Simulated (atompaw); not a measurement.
LDA (PW92) PAW (atompaw) dataset for nitrogen, scalar-relativistic all-electron reference.

atompaw 4.2.0.5 was run on this input:

```
N 7
LDA-PW scalarrelativistic loggrid 1500 logderivrange -3 5 201
2 2 0 0 0 0
2 1 3
0 0 0
c
v
v
1
1.60 1.35 1.50 1.15
y
0.5
n
y
0.05
n
custom polynom vanderbiltortho sinc
2 1 ultrasoft
0.80
1.60
1.60
1.60
PWSCFOUT
UPFDX 0.0125d0 UPFXMIN -7.d0 UPFZMESH 7.d0
END
```

Command:

```bash
atompaw < N.input > N.log
```

Output (summary file):

```
[... start of the log left out ...]
   2  1      3.0000000E+00 -5.3207616E-01

 Total energy
   Total                    :     -108.10914075250456
   Valence                  :      -26.76982547886114

 PAW parameters:
       lmax =            1
         rc =    1.6053023115713025
        irc =          978
   rc_shape =    1.3511993370134339
    rc_vloc =    1.5006303866281363
    rc_core =    1.1544648962682562
   Vloc: Non norm-conserving form with l= 2;e=   1.0000E+00
   Projector type: polynomial pseudization + Vanderbilt ortho.
   Sinc^2 compensation charge shape zeroed at   1.3512E+00

 Number of basis functions     4
 No.   n  nodes  l      Energy         Cp coeff         Occ
  1    2    1    0   -0.1353927E+01 -0.3497150E+01  0.2000000E+01
  2  999    2    0    0.5000000E+00 -0.5670865E-03  0.0000000E+00
  3    2    0    1   -0.5320762E+00  0.8157185E+05  0.3000000E+01
  4  999    1    1    0.5000000E-01  0.1238092E+05  0.0000000E+00

 Eigenvalues of overlap operator (in the basis of projectors):
    1       -5.71595217E-04
    2        4.09110370E-01
    3        2.30007709E+01
    4        4.35026537E+06

The overlap operator has at least one negative eigenvalue!
It might be not positive definite...
Program is stopping.
This probably means that your projectors are too similar
or that your PAW basis is incomplete.
Advice: try to change your input parameters (f.i. : reference energies).
```

The run stopped because the overlap operator built from these waves and projectors is not positive definite.

The run took about 2.2 s on one core of a shared server CPU.
